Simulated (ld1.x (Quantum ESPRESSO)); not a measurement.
# Varying the TM potential for Po (Z = 84)

Base potential:

- Element: polonium
- Generator: ld1.x (Quantum ESPRESSO) 7.5
- Type: norm-conserving Troullier–Martins (Kleinman–Bylander form)
- Functional: PBE
- Relativity: scalar-relativistic
- Frozen core: [Xe] 4f14 5d10
- Valence charge: 6
- Reference configuration: 6s2 6p2 (charge +2)
- Partial waves: 6s (bound): rc 1.45 bohr; 6d channel at 0.35 Ry: rc 1.75 bohr; 6p (bound): rc 2.05 bohr
- Local potential: the p channel
- Core correction: none

Cutoffs, loose and tight: the cutoffs (Ry, on a coarse ladder) from which the occupation-weighted sum of valence levels, in a spherical-Bessel basis at the reference potential, stays within 10 and 1 mRy of its value at 400 Ry. They do not see the model core or the augmentation charge, which bear on the density cutoff. Test errors are all-electron minus pseudo excitation energies from the reference, over the configurations 6s2 6p4; 6s2 6p3; 6s2 6p1; 6s2 6p0; 6s1 6p5; 6s0 6p6; 6s1 6p4. A dash means not determined; rows that change the core or the reference have their own tests.

A true bound ghost makes a file unfit for plane-wave use even where its test errors are small: the radial tests pick states by their node count and pass the ghost by.

| change | outcome | cutoff, loose | cutoff, tight | bound ghosts | largest test error (meV) |
| --- | --- | --- | --- | --- | --- |
| base | generated | 60 Ry | 160 Ry | d | +206 |
| wave 6s (bound): rc 1.45 bohr becomes 6s (bound): rc 0.98 bohr | failed: run_pseudo: Errors in PS-KS equation | – | – | – | – |
| wave 6s (bound): rc 1.45 bohr becomes 6s (bound): rc 1.04 bohr | failed: run_pseudo: Errors in PS-KS equation | – | – | – | – |
| wave 6s (bound): rc 1.45 bohr becomes 6s (bound): rc 1.22 bohr | generated | 180 Ry | over 300 Ry | d | +222 |
| wave 6s (bound): rc 1.45 bohr becomes 6s (bound): rc 1.36 bohr | generated | 110 Ry | 200 Ry | d | +243 |
| wave 6s (bound): rc 1.45 bohr becomes 6s (bound): rc 1.48 bohr | generated | 60 Ry | 160 Ry | d | +182 |
| wave 6s (bound): rc 1.45 bohr becomes 6s (bound): rc 1.62 bohr | generated | 35 Ry | 70 Ry | d | +133 |
| wave 6s (bound): rc 1.45 bohr becomes 6s (bound): rc 1.78 bohr | generated | 30 Ry | 55 Ry | d | +133 |
| wave 6s (bound): rc 1.45 bohr becomes 6s (bound): rc 1.90 bohr | generated | 30 Ry | 50 Ry | d | +136 |
| wave 6s (bound): rc 1.45 bohr becomes 6s (bound): rc 2.00 bohr | generated | 30 Ry | 50 Ry | d | +133 |
| wave 6s (bound): rc 1.45 bohr becomes 6s (bound): rc 2.20 bohr | generated | 25 Ry | 45 Ry | d | +125 |

Reading the sweep of the s radius (base included, trends over the rows without a ghost): Bound ghosts are found at 1.22, 1.36, 1.45, 1.48, 1.62, 1.78, 1.9, 2, 2.2 bohr. Every judged row has one, so this setting neither creates nor removes them. The generation fails at 0.98, 1.04 bohr.

Cost: 11 timed runs behind this (2 unconverged or failed) lasted 0.56 to 2.3 s of wall time each (median 1.7 s), on one thread (processor not recorded).
